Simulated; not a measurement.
Question: These are the eigenvalues of the occupied orbitals of an atom or ion with whole-number occupations (hartree). All-electron calculation, scalar-relativistic Kohn-Sham, PBE, spin-polarised, spherical densities, point nucleus. Program: a radial shooting solver on a logarithmic mesh with Libxc functionals.

1s down: -5123.498
1s up: -5123.497
2s up: -987.1319
2s down: -987.1308
2p up: -795.3556
2p down: -795.3545
3s up: -256.0779
3s down: -256.0506
3p up: -203.8077
3p down: -203.7785
3d up: -163.9321
3d down: -163.9090
4s up: -69.06984
4s down: -69.05243
4p up: -52.07146
4p down: -52.05722
4d up: -36.88483
4d down: -36.86876
4f up: -21.43432
4f down: -21.40832
5s up: -17.00908
5s down: -16.92676
5p up: -11.58925
5p down: -11.48407
5d up: -6.41173
5d down: -6.29024
6s up: -3.59063
6s down: -3.48630
6p up: -2.24846
6p down: -2.17372
5f up: -1.66552
5f down: -1.54693
7d up: -0.49828

Which element is it, and in what charge state? The configuration may be excited. Open shells, if any, are filled with parallel spins first.

Answer: Z = 99, einsteinium, charge +3: Es3+ in [Rn] 5f9 7d1. The list shows which subshells hold electrons but not how many an open one holds; the 1s level, -5123.5 hartree, gives Z - s = 101.2 by -(Z - s)^2/2, which with screening and relativity narrows Z to a few neighbours, and the depths of the outer levels then fix element, charge and occupations together.

Time and hardware: the run behind this took 0.43 s of wall time on one thread (processor not recorded).
